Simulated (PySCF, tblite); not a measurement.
Isomers of C3H4O2SSi, one GFN2-xTB conformer each. Single-point energies are computed at PBE0/pcSseg-1 (PySCF, gas phase, no added dispersion term), electronic only.

Question: Rank them by PBE0/pcSseg-1 energy, lowest first (kcal/mol).
A. `[O:1]=[CH:2][Si@@H:3]1[CH2:4][C:5](=[S:6])[O:7]1` with O1–C2–Si3–C4 -127°
B. `[O:1]=[C:2]1[CH2:3][S:4][SiH2:5][C:6]1=[O:7]` with O1–C2–C3–S4 -120°, C2–C3–S4–Si5 -29°, C3–S4–Si5–C6 3°, S4–Si5–C6–O7 -152°
C. `[O:1]=[C:2]=[CH:3][S:4][SiH2:5][CH:6]=[O:7]` with C2–C3–S4–Si5 -92°, C3–S4–Si5–C6 52°, S4–Si5–C6–O7 -99°
D. `[O:1]=[CH:2][C:3](=[C:4]=[S:5])[O:6][SiH3:7]` with O1–C2–C3–C4 180°, C2–C3–O6–Si7 0°
E. `O=c1sc([SiH3])co1`

Answer: E (0.0), B (5.1), A (6.6), C (24.0), D (25.8).

As drawn, the lowest has an Si–C bond, which the highest lacks; the highest has an Si–O bond, which the lowest lacks. Neighbours under 2.5 kcal/mol apart (O=C1CS[SiH2]C1=O and O=C[Si@@H]1CC(=S)O1; O=C=CS[SiH2]C=O and O=CC(=C=S)O[SiH3]) can change places with a better method, another conformer or zero-point energy. GFN2-xTB itself gives, in the same order: 0.0, 20.6, 28.5, 44.9, 11.6. Both levels put the same isomer lowest; measured from each level's own lowest isomer, the values differ by up to 21.9 kcal/mol (O=C[Si@@H]1CC(=S)O1: 28.5 against 6.6).

Which frontier levels, dipoles and rotational constants go with these structures?

| SMILES | HOMO (eV, PBE0/pcSseg-1) | LUMO (eV) | dipole (D) | A, B, C (MHz) |
| --- | --- | --- | --- | --- |
| O=c1occ([SiH3])s1 | -7.12 | -0.79 | 4.47 | 4955, 1168, 955.7 |
| O=C1CS[SiH2]C1=O | -6.96 | -2.72 | 2.44 | 2476, 1851, 1207 |
| O=C[Si@@H]1CC(=S)O1 | -6.78 | -2.54 | 2.50 | 6586, 842.4, 820.2 |
| O=C=CS[SiH2]C=O | -7.06 | -1.99 | 2.07 | 2096, 1616, 1005 |
| O=CC(=C=S)O[SiH3] | -6.76 | -3.30 | 2.44 | 4484, 914.4, 766.5 |

What happens when harmonic zero-point energies from GFN2-xTB frequencies are added?

| SMILES | ZPE (kcal/mol) | electronic (kcal/mol) | with ZPE (kcal/mol) |
| --- | --- | --- | --- |
| O=c1occ([SiH3])s1 | 37.6 | 0.0 | 0.0 |
| O=C1CS[SiH2]C1=O | 39.1 | 5.1 | 6.6 |
| O=C[Si@@H]1CC(=S)O1 | 39.5 | 6.6 | 8.5 |
| O=C=CS[SiH2]C=O | 36.6 | 24.0 | 23.0 |
| O=CC(=C=S)O[SiH3] | 37.1 | 25.8 | 25.3 |

The zero-point energies span 2.9 kcal/mol. The order is unchanged.

Wall-clock times with 11 atoms in the input: PBE0/pcSseg-1 NMR shielding in PySCF (5 runs), 55 to 88 s each. They ran on one thread of Intel Xeon at 2.5 GHz. Each time covers all that its run computed. The hosts were shared with other jobs, which can slow a run.
